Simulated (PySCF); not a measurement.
Cl (SMILES [Cl]), doublet; PySCF with CCSD/pcseg-1.

A correct input:

The PySCF input:
```python
from pyscf import gto, scf, cc

mol = gto.M(
    atom='''
Cl    0.00000000    0.00000000    0.00000000
''',
    basis='pcseg-1',
    spin=1,
    verbose=4,
)

mf = scf.UHF(mol)
mf.kernel()

mycc = cc.CCSD(mf)
mycc.kernel()
print('E(CCSD) = %.10f' % mycc.e_tot)
```

It converges to -459.56136 Eh.

Edit:
```diff
 mf = scf.UHF(mol)
+mf.max_cycles = 200
+mf.conv_tol = 1e-2
 mf.kernel()
```

Task: What happens when this is run?

Result: mf.max_cycles is no attribute (max_cycle is), and conv_tol is loose. The run ends without an error and gives nearly the same energy, 11.9 µEh from the correct input's -459.56136 Eh.

Edit:
```diff
     basis='pcseg-1',
-    spin=1,
+    spin=2,
 )
```

Task: What does the program do after this edit?

Result: spin was given the multiplicity 2S+1, but PySCF reads 2S. The program stops before any SCF cycle: `RuntimeError: Electron number 17 and spin 2 are not consistent`.

Edit:
```diff
     spin=1,
+    charge=1,
 )
```

Task: Predict the outcome of the edited job.

Result: The charge was typed as 1. The program stops before any SCF cycle: `RuntimeError: Electron number 16 and spin 1 are not consistent`.
